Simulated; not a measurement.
A nudged elastic band was laid between two geometries of C2H6AlNO (11 atoms, charge 0, multiplicity 1).

Theory: RKS LDA/6-31G* in the program.

| Quantity | Value |
| --- | --- |
| movable images | 5 |
| climbing image | yes |
| spring | 5.0 eV/Å² |
| optimiser | quadratic models (default) |
| start path | IDPP |
| force threshold | 0.05 eV/Å |
| iteration limit | 60 |
| end points | relaxed |

First end point:

```xyz
11
Properties=species:S:1:pos:R:3
C -0.926 -0.755 0.666
N 0.024 0.023 -0.108
Al 1.449 0.899 0.598
C -0.239 0.054 -1.456
O -1.181 -0.514 -1.981
H -0.652 -0.724 1.735
H -0.942 -1.805 0.319
H -1.950 -0.359 0.535
H 1.607 0.766 2.180
H 2.368 1.694 -0.434
H 0.507 0.663 -2.033
```

Last end point:

```xyz
11
Properties=species:S:1:pos:R:3
C -0.857 -0.826 0.674
N 0.049 -0.002 -0.106
Al 0.907 1.464 0.535
C 0.215 -0.421 -1.403
O -0.337 -1.397 -1.881
H -0.498 -1.871 0.708
H -1.860 -0.846 0.210
H -0.934 -0.428 1.701
H 0.603 1.812 2.061
H 1.858 2.227 -0.493
H 0.920 0.230 -1.986
```

(1) What changes between the two ends?

(2) Give the energies along the band, and the barrier.

(3) What is the geometry of the highest image?

(4) What are the harmonic wavenumbers there?

## Answers

(1) No bond is made or broken. The dihedral H8–C1–N2–Al3 goes from 121 to 0°. The two ends are copies of one structure, up to a mirror image or an exchange of like atoms.

(2) The forces met the threshold. The highest image is number 3 of 0 to 6, 0.9 kcal/mol above the ends, which have the same energy within 2 meV. A vibrational analysis at the climbing image gives one clearly imaginary mode, 101i cm⁻¹: a first-order saddle point.

```csv
image,path coordinate (Å),energy (kcal/mol),dihedral H8–C1–N2–Al3 (°)
0,0.00,0.0,121
1,0.61,0.3,100
2,1.21,0.7,79
3,1.82,0.9,58
4,2.38,0.7,38
5,2.95,0.3,19
6,3.51,0.0,0
```

(3) 
```xyz
11
Properties=species:S:1:pos:R:3
C -0.869 -0.836 0.685
N 0.032 -0.007 -0.101
Al 1.016 1.364 0.572
C 0.109 -0.318 -1.440
O -0.507 -1.212 -1.995
H -0.322 -1.397 1.465
H -1.350 -1.554 -0.005
H -1.648 -0.226 1.177
H 0.847 1.643 2.133
H 1.939 2.131 -0.479
H 0.818 0.355 -1.992
```

(4) 101i, 142, 189, 242, 322, 403, 494, 497, 558, 701, 835, 984, 1006, 1108, 1177, 1273, 1370, 1378, 1451, 1465, 1781, 1898, 1923, 2861, 2976, 3056, 3065 cm⁻¹.

Time of the run: 95 s on 1 thread of Arm Neoverse V1, with other jobs on the host, peak memory 0.12 GiB.
